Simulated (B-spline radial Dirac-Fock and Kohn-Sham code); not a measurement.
**Photoionisation of berkelium ions at W Kα (59318.2 eV)**

Model: the independent-particle Dirac-Slater model, thresholds from Dirac-Fock. Program: a radial B-spline solver. Cross sections in kb; a dash marks an empty subshell or a threshold above the photon energy.

| ion | configuration | total | 2p3/2 | 3p1/2 | 4p1/2 | 4d3/2 | 4d5/2 |
| --- | --- | --- | --- | --- | --- | --- | --- |
| Bk | [Rn] 5f9 7s2 | 3.242 | 0.803 | 0.176 | 0.0468 | 0.00941 | 0.00975 |
| Bk²⁺ | [Rn] 5f9 | 3.241 | 0.803 | 0.176 | 0.0468 | 0.00941 | 0.00975 |
| Bk⁶⁺ | [Rn] 5f5 | 3.243 | 0.803 | 0.176 | 0.0468 | 0.00942 | 0.00976 |

Values without a named source are computed, but for edge energies of neutral atoms, which are taken from tables.
